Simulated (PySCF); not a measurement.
The PySCF input:
```python
from pyscf import gto, scf

mol = gto.M(
    atom='''
O     0.08881149    1.41624147   -0.02329658
C     0.00962973    0.14136308    0.27258208
H     0.01101452    0.11356863    1.39709535
C    -1.32014766   -0.54404154   -0.11876877
C     1.24109746   -0.70477262   -0.12589560
H    -1.36361392   -0.61281193   -1.20330932
H     1.26961269   -0.77806021   -1.21063645
H    -2.16293297    0.05262281    0.21942231
H     2.15372551   -0.21826934    0.20741092
H    -1.38199246   -1.54074182    0.30800656
H     1.18021755   -1.70153345    0.30087704
''',
    basis='6-31g',
    spin=1,
    verbose=4,
)

mf = scf.UHF(mol)
mf.kernel()
mf.analyze()
```

What does this run give for the total energy, HOMO energy, dipole moment, number of basis functions, <S^2>, nuclear repulsion energy?


* **total energy**: -192.4144 Eh
* **HOMO energy**: -11.29 eV
* **dipole moment**: 2.18 D
* **number of basis functions**: 50
* **<S^2>**: 0.760
* **nuclear repulsion energy**: 126.3739 Eh

These values belong to the state on which the SCF converged, which isn't shown to be the lowest.
